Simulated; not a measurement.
A set of 12 reactions (group exchange), with CCSD(T)/CBS values in kJ/mol:

| reaction | ΔE |
| --- | --- |
| `[GeH3][Al]1[CH2][SiH2]1` + `[SiH3]B(Cl)Cl` → `ClB(Cl)[SiH2][GeH3]` + `[CH2]1[AlH][SiH2]1` | 15.2 |
| `S[Si]S` + `CSC(O)=S` → `CS[Si]S` + `OC(=S)S` | 1.5 |
| `C[SiH]([SiH3])I` + `CF` → `C[SiH](I)CF` + SiH₄ | 16.7 |
| `FC([SiH3])[TeH]` + `[CH3][GeH3]` → `[GeH3][CH2][TeH]` + `FC[SiH3]` | 6.5 |
| `CCB(Cl)Cl` + `F[CH2][InH2]` → `C[CH](F)[InH2]` + `CB(Cl)Cl` | -17.6 |
| `CO[CH2][AlH][SiH3]` + CH₄ → `CO[CH2][AlH][CH3]` + SiH₄ | 10.6 |
| `C[BH][AlH][SiH2]C` + `FCBr` → `C[SiH2]C(F)Br` + `C[BH][AlH2]` | 12.3 |
| `C=CC(=O)OCC` + `CCCF` → `CC(C)CF` + `C=CC(=O)OC` | 6.4 |
| `[SiH3]OBS` + `[AlH3]` → `[AlH2][BH]O[SiH3]` + H₂S | 114.6 |
| `OB([SiH3])Cl` + `CI` → `OB([SiH3])CI` + HCl | 80.2 |
| `[NH2][SnH2][Cl]` + `CC(C)[Si](Cl)(Cl)Cl` → `[Cl][SnH2][Si](Cl)(Cl)Cl` + `CC(C)N` | 57.0 |
| `BO[SiH](C)F` + `C=COC=C` → `BO[SiH](F)C=C` + `C=COC` | 22.9 |

Program: an electronic-structure code. Geometries: PBE0-D4/def2-TZVP. ΔE: electronic, gas phase. CCSD(T)/CBS adds triple-zeta CCSD(T) − MP2 to the extrapolated MP2 energy (def2 sets, frozen cores). This one scheme is used for every species. Functionals use def2-TZVPP. B3LYP here is the variant with VWN-RPA as its local correlation; programs differ in this. def2 core potentials past Kr. For Br, Ge, I, In, Sn, Te outer-core shells are correlated without core-valence functions, which leaves a few kJ/mol of doubt a bond. Scalar relativity is left out up to krypton. Each species was taken in one conformer, which may not be the lowest.

Problem. Give the mean, mean absolute and largest difference (level minus CCSD(T)/CBS, kJ/mol) for: PBE-D4, r2SCAN-D4, PBE0-D4, ωB97X-V, B2PLYP, PBE, r2SCAN, B3LYP, SCS-MP2/def2-TZVPP, CCSD(T)/def2-TZVPP, HF/def2-QZVPP, MP2/def2-QZVPP, SCS-MP2/def2-QZVPP, CCSD/CBS(def2). (Best estimate.)

Solution. The program gave:
```csv
level,mean,mean absolute,largest
PBE-D4,3.2,5.9,13.4
r2SCAN-D4,3.1,3.9,8.8
PBE0-D4,2.8,5.0,12.5
ωB97X-V,0.4,1.8,7.0
B2PLYP,1.0,2.8,10.0
PBE,3.5,7.2,16.6
r2SCAN,3.1,4.0,8.9
B3LYP,1.3,4.7,14.6
SCS-MP2/def2-TZVPP,-0.5,3.4,7.4
CCSD(T)/def2-TZVPP,0.4,1.3,3.9
HF/def2-QZVPP,-0.3,6.4,22.1
MP2/def2-QZVPP,0.1,3.5,9.6
SCS-MP2/def2-QZVPP,-0.7,3.3,-7.4
CCSD/CBS(def2),-0.4,1.1,2.4
```

The largest T1 diagnostic in the set is 0.017, for `OC(=S)S` (customary mark 0.02).

CCSD(T)/CBS is a level of theory with its own doubt, and the functionals carry their triple-zeta basis error, so these figures describe this set and don't rank the functionals.

Wall-clock times of runs on species here (2 to 15 atoms): PBE-D4/def2-TZVPP single point (47 runs), 0.2 to 14 s each on 2 to 4 threads, plus one NVIDIA H100 GPU for 4 of the runs; wB97X-V/def2-TZVPP single point (47 runs), 0.45 to 16 s each on 2 to 4 threads, plus one NVIDIA H100 GPU for 4 of the runs; MP2/def2-QZVPP single point (35 runs), 2.8 to 45 s each on 2 to 4 threads, plus one NVIDIA H100 GPU for 5 of the runs; PBE0-D4/def2-TZVP vibrational analysis (31 runs), 1.5 s to 3.9 min each on 2 to 4 threads, plus one NVIDIA H100 GPU for one of the runs. They ran on various AMD EPYC, Arm Neoverse and Intel Xeon processors (where recorded). Some hosts and some GPUs were shared, so the times are rough. The program was a development build.
